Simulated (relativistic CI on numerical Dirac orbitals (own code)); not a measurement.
**Calculated levels, Re²²⁺**

Computed by Dirac-Coulomb-Breit CI, separate exchange-only KLI orbitals for each configuration, QED by a radiative potential, unscaled Slater integrals (own radial code, finite nucleus).

CI space (outside the closed core [Ar] 3d10): 4s²4p⁶4d¹⁰4f⁷, 4s²4p⁶4d¹⁰4f⁶5s, 4s²4p⁶4d¹⁰4f⁵5s², 4s²4p⁶4d¹⁰4f⁶5p, 4s²4p⁶4d⁹4f⁸, 4s²4p⁵4d¹⁰4f⁸, 4s²4p⁶4d¹⁰4f⁶6s, 4s4p⁶4d¹⁰4f⁸, 4p⁶4d¹⁰4f⁹. Levels of other configurations are missing.

The lowest level is 4s²4p⁶4d¹⁰4f⁷ ⁸S°7/2, with 87 % of that term; Hund's rules for 4s²4p⁶4d¹⁰4f⁷ give ⁸S° with J = 7/2, in agreement.

| No. | Configuration | Term | J | E (cm⁻¹) | % | Next component (%) | Landé g |
| --- | --- | --- | --- | --- | --- | --- | --- |
| 1 | 4s²4p⁶4d¹⁰4f⁷ | ⁸S° | 7/2 | 0.0 | 87 | 12 ⁶P° | 1.958 |
| 2 | 4s²4p⁶4d¹⁰4f⁷ | ⁶P° | 7/2 | 63865.8 | 31 | 20 ⁴D° | 1.502 |
| 3 | 4s²4p⁶4d¹⁰4f⁷ | ⁶P° | 5/2 | 70365.8 | 57 | 28 ⁶D° | 1.726 |
| 4 | 4s²4p⁶4d¹⁰4f⁷ | ⁶I° | 7/2 | 74464.1 | 62 | 23 ⁴H° | 0.633 |
| 5 | 4s²4p⁶4d¹⁰4f⁷ | ⁶P° | 3/2 | 75149.4 | 70 | 20 ⁶D° | 2.217 |
| 6 | 4s²4p⁶4d¹⁰4f⁷ | ⁶I° | 9/2 | 78148.3 | 70 | 17 ⁴H° | 0.902 |
| 7 | 4s²4p⁶4d¹⁰4f⁷ | ⁶I° | 17/2 | 79221.4 | 81 | 16 ⁴K° | 1.265 |
| 8 | 4s²4p⁶4d¹⁰4f⁷ | ⁶I° | 11/2 | 81507.4 | 82 | 11 ⁴H° | 1.046 |
| 9 | 4s²4p⁶4d¹⁰4f⁷ | ⁶I° | 15/2 | 82964.2 | 87 | 9 ⁴K° | 1.222 |
| 10 | 4s²4p⁶4d¹⁰4f⁷ | ⁶I° | 13/2 | 82992.1 | 85 | 5 ⁴H° | 1.153 |
| 11 | 4s²4p⁶4d¹⁰4f⁷ | ⁶D° | 9/2 | 87635.5 | 65 | 11 ⁴F° | 1.440 |
| 12 | 4s²4p⁶4d¹⁰4f⁷ | ⁶D° | 7/2 | 94642.7 | 48 | 16 ⁴D° | 1.517 |
| 13 | 4s²4p⁶4d¹⁰4f⁷ | ⁶D° | 1/2 | 97299.2 | 94 | 3 ⁴P° | 3.207 |
| 14 | 4s²4p⁶4d¹⁰4f⁷ | ⁶D° | 5/2 | 99056.0 | 47 | 30 ⁶P° | 1.632 |
| 15 | 4s²4p⁶4d¹⁰4f⁷ | ⁶D° | 3/2 | 99078.2 | 67 | 20 ⁶P° | 1.889 |
| 16 | 4s²4p⁶4d¹⁰4f⁷ | ⁶I° | 7/2 | 101786.5 | 16 | 13 ⁴G° | 1.085 |
| 17 | 4s²4p⁶4d¹⁰4f⁷ | ⁶G° | 5/2 | 105929.6 | 22 | 22 ⁴F° | 0.989 |
| 18 | 4s²4p⁶4d¹⁰4f⁷ | ⁶G° | 11/2 | 109364.1 | 38 | 31 ⁶F° | 1.329 |
| 19 | 4s²4p⁶4d¹⁰4f⁷ | ⁶G° | 9/2 | 111492.4 | 40 | 16 ⁶D° | 1.289 |
| 20 | 4s²4p⁶4d¹⁰4f⁷ | ⁶G° | 3/2 | 113108.6 | 38 | 23 ⁴F° | 0.558 |
| 21 | 4s²4p⁶4d¹⁰4f⁷ | ⁴N° | 17/2 | 113436.2 | 36 | 24 ²M° | 0.972 |
| 22 | 4s²4p⁶4d¹⁰4f⁷ | ⁶G° | 13/2 | 117334.4 | 54 | 24 ⁴H° | 1.275 |
| 23 | 4s²4p⁶4d¹⁰4f⁷ | ⁴G° | 9/2 | 118442.2 | 28 | 19 ⁴F° | 1.167 |
| 24 | 4s²4p⁶4d¹⁰4f⁷ | ⁶G° | 7/2 | 118458.5 | 41 | 11 ⁶F° | 1.159 |
| 25 | 4s²4p⁶4d¹⁰4f⁷ | ⁴G° | 11/2 | 121210.9 | 27 | 19 ⁶G° | 1.188 |
| 26 | 4s²4p⁶4d¹⁰4f⁷ | ⁴H° | 13/2 | 121630.8 | 22 | 19 ⁶H° | 1.146 |
| 27 | 4s²4p⁶4d¹⁰4f⁷ | ⁴D° | 1/2 | 122002.9 | 49 | 48 ⁶F° | -0.280 |
| 28 | 4s²4p⁶4d¹⁰4f⁷ | ⁴N° | 19/2 | 123757.5 | 58 | 20 ⁴L° | 1.022 |
| 29 | 4s²4p⁶4d¹⁰4f⁷ | ⁴N° | 23/2 | 124551.3 | 76 | 18 ²O° | 1.101 |
| 30 | 4s²4p⁶4d¹⁰4f⁷ | ⁶F° | 7/2 | 125890.6 | 26 | 24 ⁴F° | 1.132 |
| 31 | 4s²4p⁶4d¹⁰4f⁷ | ⁶G° | 5/2 | 126991.3 | 32 | 21 ⁶F° | 0.947 |
| 32 | 4s²4p⁶4d¹⁰4f⁷ | ⁴L° | 13/2 | 127163.2 | 39 | 27 ⁴H° | 0.997 |
| 33 | 4s²4p⁶4d¹⁰4f⁷ | ⁴L° | 15/2 | 128332.6 | 55 | 27 ⁴K° | 1.011 |
| 34 | 4s²4p⁶4d¹⁰4f⁷ | ⁴N° | 21/2 | 128469.5 | 85 | 6 ⁴M° | 1.056 |
| 35 | 4s²4p⁶4d¹⁰4f⁷ | ⁶G° | 3/2 | 130161.3 | 38 | 28 ⁶F° | 0.677 |
| 36 | 4s²4p⁶4d¹⁰4f⁷ | ⁴H° | 7/2 | 130765.8 | 38 | 14 ⁴D° | 0.992 |
| 37 | 4s²4p⁶4d¹⁰4f⁷ | ⁴D° | 5/2 | 131062.8 | 25 | 23 ⁶F° | 1.044 |
| 38 | 4s²4p⁶4d¹⁰4f⁷ | ⁴N° | 17/2 | 131184.0 | 38 | 27 ⁴L° | 1.015 |
| 39 | 4s²4p⁶4d¹⁰4f⁷ | ⁴K° | 11/2 | 131855.2 | 38 | 18 ²I° | 1.006 |
| 40 | 4s²4p⁶4d¹⁰4f⁷ | ⁶H° | 15/2 | 132549.9 | 46 | 33 ⁴I° | 1.225 |
| 41 | 4s²4p⁶4d¹⁰4f⁷ | ⁶G° | 9/2 | 132771.0 | 32 | 27 ⁴G° | 1.227 |
| 42 | 4s²4p⁶4d¹⁰4f⁷ | ⁴G° | 11/2 | 133709.1 | 36 | 31 ⁴H° | 1.157 |
| 43 | 4s²4p⁶4d¹⁰4f⁷ | ⁴F° | 5/2 | 133977.4 | 23 | 21 ⁶H° | 0.895 |
| 44 | 4s²4p⁶4d¹⁰4f⁷ | ⁶H° | 9/2 | 134403.8 | 29 | 19 ⁴H° | 1.052 |
| 45 | 4s²4p⁶4d¹⁰4f⁷ | ⁶F° | 3/2 | 136138.0 | 43 | 32 ⁴D° | 0.998 |

Energies count from the lowest computed level; ° marks odd parity.

The mean weight of the leading LS term, summed over parents, in these 45 levels is 49 %, and that of the leading jj configuration (from the same eigenvectors) 49 %.

At this charge energies of transitions that change n are usually good to better than 1 %, and those within a shell (Δn = 0) to a few per cent. Terms inside the open d or f shell come out 10 to 20 % too wide with unscaled integrals.

LS names give the leading component of a level, which can be under half, so a name can repeat, a term be missing and a line seem to break the LS rules.

The calculation behind this took 12 s (wall time) on one thread (processor not recorded).
